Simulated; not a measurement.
Born–Oppenheimer molecular dynamics of C₂H₇O₂Si (12 atoms, charge -1, multiplicity 1). It starts from a relaxed structure.

The calculation used UKS PBE0/STO-3G.

```yaml
ensemble: NVE (velocity Verlet)
time_step: 0.5 fs
steps_asked: 250
starting_velocities_drawn_for: 700 K
masses: H 2.014 u
seed: 836880
```

Frames 0.5 fs apart, positions in Å, forces in eV/Å.

Velocities at 50.0 fs (Å/ps):

```
C 5.54 -8.56 2.88
C -0.35 3.98 6.19
O -4.54 -0.26 1.45
O -3.69 4.66 -1.47
H -7.19 1.99 2.36
H 12.89 -2.28 -9.66
H -2.47 13.94 -17.73
Si -0.44 -2.58 -4.14
H 15.56 3.60 3.60
H 2.54 -1.85 19.11
H 8.03 2.08 -10.06
H 11.29 10.91 16.22
```

```xyz
12
Properties=species:S:1:pos:R:3:forces:R:3 time_fs=50.0 energy_less_start_eV=0.492 T=321
C 0.133 -0.288 -2.329 0.88 -2.17 3.57
C -0.234 0.347 -0.820 0.75 -0.09 -0.25
O -0.497 1.588 -0.787 -0.25 -0.13 0.26
O -0.036 -0.530 0.165 -0.21 0.35 -0.48
H 0.865 -1.112 -2.052 -0.63 1.07 -0.79
H 0.653 0.485 -2.878 -0.31 0.18 -1.04
H -0.726 -0.820 -2.750 -0.06 0.73 -0.78
Si 0.163 -0.003 2.144 -2.54 -0.33 -0.72
H -1.161 0.687 1.959 0.94 -0.52 0.51
H 0.173 -1.459 2.263 0.10 0.14 0.14
H 0.376 0.293 3.576 -0.22 -0.03 0.08
H 1.268 0.710 1.694 1.56 0.80 -0.51
12
Properties=species:S:1:pos:R:3:forces:R:3 time_fs=50.5 energy_less_start_eV=0.437 T=363
C 0.136 -0.292 -2.327 0.75 -1.62 3.24
C -0.234 0.349 -0.817 0.74 -0.13 -0.44
O -0.499 1.588 -0.786 -0.27 -0.03 0.26
O -0.037 -0.528 0.164 -0.16 0.24 -0.31
H 0.861 -1.110 -2.052 -0.47 0.83 -0.72
H 0.659 0.484 -2.884 -0.43 -0.05 -0.82
H -0.727 -0.812 -2.759 0.02 0.71 -0.69
Si 0.162 -0.004 2.142 -2.24 -0.25 -0.68
H -1.153 0.689 1.961 0.81 -0.48 0.47
H 0.174 -1.460 2.273 0.09 0.15 0.07
H 0.380 0.294 3.571 -0.24 -0.03 0.13
H 1.274 0.716 1.702 1.40 0.68 -0.52
12
Properties=species:S:1:pos:R:3:forces:R:3 time_fs=51.0 energy_less_start_eV=0.383 T=404
C 0.139 -0.297 -2.324 0.55 -1.00 2.84
C -0.234 0.351 -0.814 0.74 -0.16 -0.63
O -0.502 1.588 -0.785 -0.28 0.06 0.26
O -0.039 -0.525 0.164 -0.11 0.12 -0.13
H 0.857 -1.107 -2.052 -0.25 0.52 -0.63
H 0.665 0.482 -2.890 -0.56 -0.29 -0.58
H -0.728 -0.804 -2.769 0.11 0.68 -0.58
Si 0.162 -0.006 2.139 -1.85 -0.15 -0.65
H -1.144 0.690 1.964 0.66 -0.42 0.43
H 0.176 -1.460 2.283 0.07 0.15 0.00
H 0.383 0.295 3.566 -0.27 -0.04 0.19
H 1.282 0.723 1.709 1.20 0.53 -0.52
12
Properties=species:S:1:pos:R:3:forces:R:3 time_fs=51.5 energy_less_start_eV=0.340 T=438
C 0.142 -0.302 -2.321 0.29 -0.33 2.40
C -0.234 0.353 -0.811 0.73 -0.19 -0.81
O -0.504 1.588 -0.784 -0.29 0.15 0.25
O -0.041 -0.523 0.163 -0.06 -0.01 0.06
H 0.852 -1.104 -2.053 0.01 0.17 -0.52
H 0.670 0.481 -2.897 -0.67 -0.51 -0.34
H -0.729 -0.795 -2.780 0.21 0.65 -0.46
Si 0.161 -0.007 2.137 -1.41 -0.04 -0.61
H -1.133 0.690 1.967 0.47 -0.35 0.38
H 0.177 -1.461 2.292 0.06 0.15 -0.07
H 0.387 0.296 3.561 -0.29 -0.04 0.23
H 1.292 0.730 1.716 0.95 0.36 -0.50
12
Properties=species:S:1:pos:R:3:forces:R:3 time_fs=52.0 energy_less_start_eV=0.311 T=460
C 0.146 -0.307 -2.318 -0.02 0.37 1.92
C -0.233 0.355 -0.808 0.72 -0.21 -0.98
O -0.506 1.587 -0.784 -0.30 0.23 0.24
O -0.043 -0.520 0.162 -0.01 -0.13 0.24
H 0.847 -1.101 -2.054 0.29 -0.23 -0.40
H 0.674 0.479 -2.905 -0.76 -0.72 -0.11
H -0.730 -0.785 -2.792 0.31 0.61 -0.32
Si 0.160 -0.009 2.135 -0.92 0.07 -0.57
H -1.123 0.690 1.971 0.27 -0.26 0.33
H 0.179 -1.461 2.302 0.04 0.15 -0.14
H 0.390 0.297 3.557 -0.31 -0.04 0.27
H 1.303 0.738 1.722 0.69 0.17 -0.48
12
Properties=species:S:1:pos:R:3:forces:R:3 time_fs=52.5 energy_less_start_eV=0.300 T=468
C 0.149 -0.312 -2.314 -0.37 1.05 1.44
C -0.233 0.357 -0.806 0.71 -0.22 -1.15
O -0.509 1.587 -0.783 -0.31 0.30 0.23
O -0.045 -0.518 0.161 0.04 -0.26 0.42
H 0.843 -1.097 -2.056 0.59 -0.64 -0.27
H 0.678 0.476 -2.912 -0.83 -0.89 0.12
H -0.731 -0.775 -2.804 0.42 0.56 -0.17
Si 0.159 -0.010 2.133 -0.40 0.18 -0.53
H -1.112 0.690 1.975 0.05 -0.17 0.28
H 0.181 -1.461 2.312 0.02 0.15 -0.21
H 0.392 0.298 3.553 -0.33 -0.04 0.30
H 1.315 0.746 1.727 0.42 -0.02 -0.46
12
Properties=species:S:1:pos:R:3:forces:R:3 time_fs=53.0 energy_less_start_eV=0.306 T=464
C 0.152 -0.317 -2.310 -0.74 1.69 0.96
C -0.232 0.358 -0.803 0.69 -0.23 -1.30
O -0.511 1.587 -0.782 -0.31 0.36 0.21
O -0.047 -0.516 0.160 0.09 -0.38 0.60
H 0.839 -1.095 -2.059 0.88 -1.05 -0.15
H 0.680 0.472 -2.920 -0.86 -1.01 0.32
H -0.731 -0.763 -2.816 0.51 0.50 -0.01
Si 0.159 -0.011 2.130 0.13 0.29 -0.47
H -1.101 0.689 1.979 -0.19 -0.06 0.22
H 0.182 -1.461 2.321 0.00 0.14 -0.28
H 0.394 0.299 3.549 -0.34 -0.04 0.33
H 1.327 0.754 1.732 0.14 -0.21 -0.43
12
Properties=species:S:1:pos:R:3:forces:R:3 time_fs=53.5 energy_less_start_eV=0.325 T=449
C 0.155 -0.321 -2.305 -1.08 2.25 0.53
C -0.231 0.360 -0.801 0.67 -0.23 -1.43
O -0.514 1.587 -0.781 -0.31 0.42 0.20
O -0.049 -0.513 0.160 0.13 -0.49 0.76
H 0.836 -1.094 -2.061 1.13 -1.40 -0.04
H 0.681 0.467 -2.927 -0.87 -1.09 0.50
H -0.730 -0.752 -2.828 0.59 0.43 0.14
Si 0.158 -0.013 2.128 0.65 0.38 -0.40
H -1.090 0.689 1.984 -0.43 0.05 0.16
H 0.184 -1.461 2.330 -0.02 0.13 -0.34
H 0.396 0.299 3.546 -0.35 -0.04 0.34
H 1.339 0.762 1.736 -0.12 -0.39 -0.41
12
Properties=species:S:1:pos:R:3:forces:R:3 time_fs=54.0 energy_less_start_eV=0.353 T=428
C 0.158 -0.325 -2.301 -1.37 2.68 0.14
C -0.230 0.362 -0.800 0.65 -0.22 -1.55
O -0.516 1.587 -0.780 -0.31 0.46 0.18
O -0.051 -0.511 0.159 0.17 -0.60 0.91
H 0.835 -1.094 -2.064 1.31 -1.68 0.04
H 0.682 0.460 -2.933 -0.83 -1.12 0.64
H -0.729 -0.739 -2.839 0.65 0.36 0.30
Si 0.157 -0.014 2.125 1.14 0.46 -0.32
H -1.080 0.688 1.989 -0.67 0.16 0.10
H 0.186 -1.461 2.338 -0.04 0.11 -0.41
H 0.397 0.300 3.543 -0.36 -0.05 0.35
H 1.351 0.769 1.740 -0.36 -0.56 -0.39
12
Properties=species:S:1:pos:R:3:forces:R:3 time_fs=54.5 energy_less_start_eV=0.382 T=406
C 0.160 -0.329 -2.296 -1.56 2.96 -0.16
C -0.229 0.364 -0.798 0.63 -0.22 -1.64
O -0.519 1.588 -0.779 -0.31 0.50 0.16
O -0.053 -0.509 0.159 0.21 -0.70 1.04
H 0.835 -1.097 -2.066 1.39 -1.85 0.09
H 0.681 0.453 -2.939 -0.77 -1.10 0.75
H -0.727 -0.727 -2.851 0.69 0.27 0.44
Si 0.156 -0.015 2.123 1.60 0.53 -0.24
H -1.070 0.688 1.994 -0.90 0.27 0.04
H 0.187 -1.460 2.346 -0.05 0.10 -0.47
H 0.398 0.301 3.541 -0.36 -0.05 0.35
H 1.363 0.776 1.743 -0.58 -0.71 -0.37
12
Properties=species:S:1:pos:R:3:forces:R:3 time_fs=55.0 energy_less_start_eV=0.408 T=386
C 0.162 -0.332 -2.292 -1.65 3.07 -0.39
C -0.228 0.365 -0.797 0.61 -0.21 -1.72
O -0.522 1.588 -0.778 -0.30 0.52 0.13
O -0.054 -0.507 0.159 0.25 -0.79 1.16
H 0.837 -1.102 -2.069 1.36 -1.88 0.10
H 0.679 0.443 -2.944 -0.67 -1.02 0.83
H -0.724 -0.713 -2.862 0.70 0.17 0.57
Si 0.155 -0.016 2.120 2.00 0.60 -0.14
H -1.062 0.688 1.999 -1.10 0.36 -0.01
H 0.189 -1.460 2.353 -0.07 0.08 -0.52
H 0.399 0.301 3.539 -0.36 -0.06 0.34
H 1.374 0.781 1.746 -0.77 -0.84 -0.36
12
Properties=species:S:1:pos:R:3:forces:R:3 time_fs=55.5 energy_less_start_eV=0.426 T=372
C 0.164 -0.334 -2.288 -1.61 2.99 -0.53
C -0.227 0.367 -0.796 0.58 -0.20 -1.76
O -0.525 1.588 -0.777 -0.29 0.54 0.11
O -0.056 -0.505 0.159 0.28 -0.86 1.25
H 0.840 -1.109 -2.071 1.22 -1.78 0.08
H 0.677 0.433 -2.948 -0.54 -0.89 0.86
H -0.720 -0.700 -2.872 0.67 0.06 0.69
Si 0.155 -0.017 2.118 2.34 0.66 -0.04
H -1.055 0.688 2.004 -1.27 0.44 -0.06
H 0.190 -1.459 2.360 -0.08 0.06 -0.57
H 0.399 0.302 3.537 -0.36 -0.06 0.33
H 1.384 0.786 1.749 -0.94 -0.95 -0.35
```

Of the whole run (125 fs, mean temperature of the second half 347 K): The conserved energy stayed within 0.24 meV per atom of its start (net change 0.13 meV per atom), so the integration is sound. The temperature averaged 0.50 of the 700 K drawn at the start: a run that starts near a minimum puts about half its kinetic energy into the potential. A run of 0.12 ps of so small a system gives no equilibrium averages. Limits of this set-up: minimal basis, an anion without diffuse functions, the dipole of an ion depends on the origin.

The run took 8 min on 1 thread of Intel(R) Xeon(R) 6975P-C (Granite Rapids) (shared host), peak memory 0.15 GiB.
